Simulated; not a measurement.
The numbers below are computed, except where a source is named.
Cm V, 92 electrons, occupied as [Rn] 5f6. Level of theory: scalar-relativistic Kohn-Sham, HCTH/407, spin-polarised, spherical densities, point nucleus; open shells are filled with parallel spins first (spin-orbit coupling, left out, can overturn this in heavy ions) (a radial shooting solver on a logarithmic mesh with Libxc functionals).

X-ray form factor f0, the Fourier transform of the density (f0(0) = 92):

sin(theta)/lambda (1/angstrom)  f0 (electrons)
0.05                                    91.170
0.1                                     88.815
0.15                                    85.293
0.2                                     81.067
0.25                                    76.583
0.3                                     72.177
0.4                                     64.287
0.5                                     57.820
0.6                                     52.466
0.8                                     43.910
1                                       37.378
1.25                                    31.115
1.5                                     26.115
2                                       18.878

Timing: the calculation behind this took 0.56 s on one thread (processor not recorded).
